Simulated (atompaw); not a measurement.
PBE PAW (atompaw) dataset for Ta, scalar-relativistic all-electron reference.

- Element: Ta (Z = 73)
- Generator: atompaw 4.2.0.5
- Type: PAW
- Functional: PBE
- Relativity: scalar-relativistic
- Frozen core: [Kr] 4d10 4f14
- Valence charge: 13
- Reference configuration: 5s2 5p6 5d3 6s0 6p0 (charge +2)
- Partial waves: 5s (bound): rc 1.25 bohr; 6s (bound, empty): rc 1.80 bohr; 5p (bound): rc 1.50 bohr; 6p (bound, empty): rc 2.25 bohr; 5d (bound): rc 2.10 bohr; 5d channel at -1 Ry: rc 2.25 bohr
- Local potential: troulliermartins scheme with l = 3 at 0 Ry, radius 1.70 bohr
- Core correction: smooth core density matched at 1.70 bohr
- Augmentation charge: besselshape compensation charge, radius 2.05 bohr; PAW radius 2.25 bohr; waves and projectors: custom polynom2 7 10 vanderbiltortho

All-electron outer shells of the reference configuration (PBE, scalar-relativistic, ld1.x):

| shell | level (eV) | outermost node (bohr) | outermost maximum (bohr) |
| --- | --- | --- | --- |
| 5s | -88.55 | 0.54 | 0.98 |
| 5p | -54.95 | 0.58 | 1.13 |
| 4f | -40.27 | – | 0.44 |
| 6s | -18.43 | 1.31 | 2.58 |
| 5d | -18.31 | 0.65 | 1.54 |
| 6p | -12.54 | 1.56 | 3.23 |

Question: Is a potential produced?

Answer: No. atompaw 4.2.0.5 stopped with "atompaw: The overlap operator has at least one negative eigenvalue!": the overlap operator built from these waves and projectors is not positive definite.

The atompaw run behind this lasted 6.2 s of wall time on one thread (processor not recorded).
